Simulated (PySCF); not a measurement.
# Spin states and ions at one geometry of Ra(NO3)2

PySCF 2.14.0, RKS PBE0, Ra CRENBL with ECP78, O def2-SVP, N def2-SVP; non-relativistic Hamiltonian with scalar-relativistic core potentials where named; density fitting; no spin-orbit coupling; singlets restricted, open shells unrestricted. The geometry is relaxed for charge 0, singlet, vacuum:

```xyz
9

Ra    0.0000    0.0000    0.0000
O     0.7631    0.7631    2.4674
O    -0.7631   -0.7631    2.4674
N     0.0000    0.0000    3.1366
O     0.0000    0.0000    4.3329
O     0.7631   -0.7631   -2.4674
O    -0.7631    0.7631   -2.4674
N     0.0000    0.0000   -3.1366
O     0.0000    0.0000   -4.3329
```

Energies count from the relaxed state; an electron taken off or put on is at rest in vacuum. Charges and spins are Mulliken's.

Question: Order these states by energy, lowest first.
A. charge -1, doublet, vacuum
B. charge 0, triplet, vacuum
C. charge 0, singlet, vacuum
D. charge +1, doublet, vacuum

Answer: A (-0.85 eV), C (0.00 eV), B (3.97 eV), D (9.70 eV).

Question: How do charge and spin on the first atom follow?

Answer: 
```
                     state  spin squared  charge on Ra1 (e)  spin on Ra1 (e)  dipole about the centre of mass (D)
 charge 0, singlet, vacuum          0.00               1.32             0.00                                 0.00
 charge 0, triplet, vacuum          2.01               1.28             0.06                                 0.65
charge +1, doublet, vacuum          0.76               1.48            -0.01                                 0.01
charge -1, doublet, vacuum          0.75               0.38             1.00                                 0.00
```

With an electron taken off (doublet) the charges change, summed by element, by Ra +0.16 e, O +0.81 e, N +0.03 e. The vertical ionisation energy is 9.70 eV, against −ε(HOMO) = 7.82 eV of the relaxed state. The level lies 1.9 eV too high, as is usual for semilocal functionals and global hybrids, which keep a self-interaction error.

With an electron put on (doublet) the charges change, summed by element, by Ra -0.93 e, O -0.05 e, N -0.01 e. The vertical electron affinity is 0.85 eV, against −ε(LUMO) = 1.99 eV of the relaxed state. The basis has no diffuse functions, which an added electron needs. The added electron's level lies above zero.

Open shells may have lower solutions than those found.

Cost: 5 timed runs behind this (inputs of 9 atoms) took 4 to 21 s of wall time each (median 8.5 s), on 4 threads of Arm Neoverse V2. The hosts were shared, so the times are rough.
